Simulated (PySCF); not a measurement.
Bonds (- single, = double, # triple, : aromatic): C1=C2 1.322 Å, C2-N3 1.394 Å, N3:C4 1.372 Å, C4:N5 1.294 Å, N5:N6 1.348 Å, N6:C7 1.289 Å, C7-F8 1.316 Å, C7:N3 1.372 Å. C1 carries H9, H10; C2 carries H11; C4 carries H12. H10 is cis to N3; H9 is trans to N3.

Method: σ from GIAO-PBE0/pcSseg-1, geometry: GFN2-xTB, in PySCF 2.14.0 with density-fitted response routines (non-relativistic, a single conformation, no solvent).

References, each an isolated molecule treated in the same way: TMS for 13C and 1H; 15N against NH3; 19F against CFCl3.

| atoms | nucleus | count | δ (ppm) |
| --- | --- | --- | --- |
| C2 | 13C | 1 | 130.9 |
| F8 | 19F | 1 | -140.7 |
| H10 | 1H | 1 | ? |
| C1 | 13C | 1 | ? |
| H11 | 1H | 1 | ? |
| C7 | 13C | 1 | 164.1 |
| C4 | 13C | 1 | 138.4 |
| H12 | 1H | 1 | 8.11 |
| H9 | 1H | 1 | 5.29 |
| N3 | 15N | 1 | ? |
| N5 | 15N | 1 | 357.3 |
| N6 | 15N | 1 | 315.1 |

Problem. Complete the table.

Solution. 
- C1: 106.5 ppm, terminal =CH2 carbon; an sp2 carbon of a C=C bond
- H11: 6.85 ppm, hydrogen on an alkene CH; attached to an sp2 carbon and in the plane of the double bond
- H10: 5.62 ppm, hydrogen on a terminal =CH2 carbon; attached to an sp2 carbon and in the plane of the double bond
- N3: 196.6 ppm, pyrrole-type ring nitrogen

Shifts are as computed. Against solution values, carbons near 30 ppm lie about +3 ppm off and those near 130 ppm about +5 ppm. Of 1211 compounds with measured shifts, 218 miss one by over three times the rms of a fit or turn the order of signals round; such compounds aren't used in these exercises. Unscaled 19F shifts against computed CFCl3 carry errors that often reach 10 to 50 ppm. Experimental scales use liquid or dissolved standards, which lie at an offset from isolated NH3 (liquid NH3: subtract about 20 ppm). Unscaled 15N shifts of sp2 nitrogen come out 20 to 40 ppm too high even then.

Run time: the PBE0/pcSseg-1 NMR shielding run behind this (12 atoms in its input) took 17 s of wall time on one thread of AMD EPYC 7R43, with a peak memory of 0.72 GiB. The host was shared with other jobs, which can slow a run.
